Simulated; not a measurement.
Correlation energies from several functionals, in hartree. Species: Cu [Ar] 3d10 4s1; Mc [Rn] 5f14 6d10 7s2 7p3; Ag+ [Kr] 4d10. Method: non-relativistic Kohn-Sham, exchange-only PBE, spin-polarised, spherical densities, point nucleus; computed with a radial shooting solver on a logarithmic mesh with Libxc functionals. Every spin shell is full or empty, so the densities are truly spherical. Functionals are evaluated on that one density, not self-consistently.

| functional | Cu | Mc | Ag+ |
|---|---|---|---|
| PW92 | -2.5410 | -12.514 | -4.4087 |
| VWN5 | -2.5531 | -12.562 | -4.4282 |
| PZ | -2.5361 | -12.532 | -4.4064 |
| Chachiyo | -2.5009 | -12.392 | -4.3495 |
| PBE | -1.3385 | -7.6146 | -2.4536 |
| PW91 | -1.4535 | -8.1330 | -2.6506 |
| AM05 | -2.3377 | -11.882 | -4.1037 |
| OP (B88) | -1.3162 | -6.3034 | -2.2797 |
| r2SCAN | -1.3702 | -7.6682 | -2.4614 |
| B95 | -1.5963 | -9.5368 | -2.9783 |

Run times: 3 timed runs behind this took 0.29 to 0.54 s of wall time each, on one thread (processor not recorded).
